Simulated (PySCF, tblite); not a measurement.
Isomers of C5H6FNSi, one GFN2-xTB conformer each. Single-point energies are computed at PBE0/pcSseg-1 (PySCF, gas phase, no added dispersion term), electronic only.

Problem. Rank them by PBE0/pcSseg-1 energy, lowest first (kJ/mol).
A. `N#CC1=CC[SiH2][C@H]1F`
B. `[N:1]#[C:2][C:3](/[CH:4]=[CH:5]\[F:6])=[CH:7]/[SiH3:8]` with C2–C3–C4–C5 -3°
C. `N#C[C@H]1C/C(=C/F)[SiH2]1`
D. `[CH2:1]=[CH:2]/[C:3](=[CH:4]\[C:5]#[N:6])[SiH2:7][F:8]` with C1–C2–C3–C4 180°, C2–C3–Si7–F8 180°
E. `N#CC1=CC[Si@H](F)C1`
F. `N#CC1=C(F)C[C@H]1[SiH3]`
G. `[CH2:1]=[C:2]([F:3])/[CH:4]=[CH:5]/[SiH2:6][C:7]#[N:8]` with C1–C2–C4–C5 180°, C4–C5–Si6–C7 0°
H. `[CH3:1][C@@H:2]([F:3])[SiH2:4][C:5]#[C:6][C:7]#[N:8]` with C1–C2–Si4–C5 69°

Solution. E (0.0), D (122.3), A (221.2), G (245.0), C (281.5), B (312.8), F (314.6), H (336.6).

As drawn, the lowest has an Si–F bond and a C=C bond outside aromatic rings, which the highest lacks; the highest has a C≡C bond, which the lowest lacks. Neighbours about 10 kJ/mol apart or less (N#CC(/C=C\F)=C/[SiH3] and N#CC1=C(F)C[C@H]1[SiH3]) can change places with a better method, another conformer or zero-point energy. GFN2-xTB itself gives, in the same order: 0.0, 73.3, 181.6, 287.0, 219.4, 254.7, 221.4, 300.4. Both levels put the same isomer lowest; measured from each level's own lowest isomer, the values differ by up to 93.2 kJ/mol (N#CC1=C(F)C[C@H]1[SiH3]: 221.4 against 314.6).

Problem. Which frontier levels, dipoles and rotational constants go with these structures?

Solution. 
| SMILES | HOMO (eV, PBE0/pcSseg-1) | LUMO (eV) | dipole (D) | A, B, C (MHz) |
| --- | --- | --- | --- | --- |
| N#CC1=CC[Si@H](F)C1 | -7.85 | -1.28 | 4.02 | 4173, 1005, 880.4 |
| C=C/C(=C\C#N)[SiH2]F | -7.69 | -2.50 | 4.16 | 2298, 1174, 784.4 |
| N#CC1=CC[SiH2][C@H]1F | -8.11 | -1.53 | 5.64 | 2997, 1335, 993.6 |
| C=C(F)/C=C/[SiH2]C#N | -7.47 | -1.83 | 2.27 | 3279, 803.2, 650.1 |
| N#C[C@H]1C/C(=C/F)[SiH2]1 | -7.76 | -0.91 | 3.78 | 4130, 925.7, 830.7 |
| N#CC(/C=C\F)=C/[SiH3] | -7.48 | -2.29 | 4.83 | 2924, 985.2, 743.4 |
| N#CC1=C(F)C[C@H]1[SiH3] | -7.67 | -1.37 | 4.71 | 1978, 1453, 917.2 |
| C[C@@H](F)[SiH2]C#CC#N | -8.54 | -2.00 | 2.65 | 4343, 623.9, 571.6 |

Problem. What happens when harmonic zero-point energies from GFN2-xTB frequencies are added?

Solution. 
```
                   SMILES  ZPE (kJ/mol)  electronic (kJ/mol)  with ZPE (kJ/mol)
      N#CC1=CC[Si@H](F)C1         252.0                  0.0                0.0
     C=C/C(=C\C#N)[SiH2]F         240.0                122.3              110.3
    N#CC1=CC[SiH2][C@H]1F         243.8                221.2              213.1
     C=C(F)/C=C/[SiH2]C#N         236.9                245.0              230.0
N#C[C@H]1C/C(=C/F)[SiH2]1         243.3                281.5              272.8
    N#CC(/C=C\F)=C/[SiH3]         232.2                312.8              293.1
  N#CC1=C(F)C[C@H]1[SiH3]         237.3                314.6              299.9
   C[C@@H](F)[SiH2]C#CC#N         238.0                336.6              322.6
```

The zero-point energies span 19.8 kJ/mol. The order is unchanged.

Wall times with 14 atoms in the input: PBE0/pcSseg-1 NMR shielding in PySCF (8 runs), 23 to 56 s each. They ran on one thread of Arm Neoverse N1 or Arm Neoverse V2. The times give a sense of scale. The hosts were shared with other jobs.
